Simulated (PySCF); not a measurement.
# From a computed spectrum to the compound

A species of 13 atoms with charge 1 has these harmonic modes (BP86, small Gaussian bases with core potentials, PySCF 2.14.0):

```tsv
cm⁻¹	km/mol	symmetry
57	0.0	t2
57	0.0	t2
57	0.0	t2
58	0.0	e
58	0.0	e
125	0.0	t1
125	0.0	t1
125	0.0	t1
209	2.0	t2
209	2.0	t2
209	2.0	t2
218	0.0	e
218	0.0	e
414	0.0	a1
453	88.5	t2
453	88.5	t2
453	88.5	t2
594	0.0	t1
594	0.0	t1
594	0.0	t1
597	0.0	e
597	0.0	e
602	100.1	t2
602	100.1	t2
602	100.1	t2
1434	321.2	t2
1434	321.2	t2
1434	321.2	t2
1459	0.0	a1
2306	2283.1	t2
2306	2283.1	t2
2306	2283.1	t2
2361	0.0	a1
```

(1) Which species is it, and in which structure?

Answers

(1) [Ta(NCO)4]+ (singlet):
```xyz
13

Ta    0.0000    0.0000    0.0000
N     1.1146    1.1146    1.1146
C     1.8288    1.8288    1.8288
O     2.5012    2.5012    2.5012
N    -1.1146   -1.1146    1.1146
C    -1.8288   -1.8288    1.8288
O    -2.5012   -2.5012    2.5012
N     1.1146   -1.1146   -1.1146
C     1.8288   -1.8288   -1.8288
O     2.5012   -2.5012   -2.5012
N    -1.1146    1.1146   -1.1146
C    -1.8288    1.8288   -1.8288
O    -2.5012    2.5012   -2.5012
```
Ideal gas at 298.15 K and 1 bar: S = 503.3 J/(mol K), Cp = 196.2 J/(mol K), H − H(0 K) = 39.5 kJ/mol (rigid rotor, harmonic modes, spin degeneracy alone; the modes under 60 cm⁻¹ make these uncertain). 
 This is one of several that fit.

The PySCF run behind this (13 atoms in its input) took 86 s (wall time) on 4 threads of Arm Neoverse V2. The host was shared with other jobs, which can slow a run.
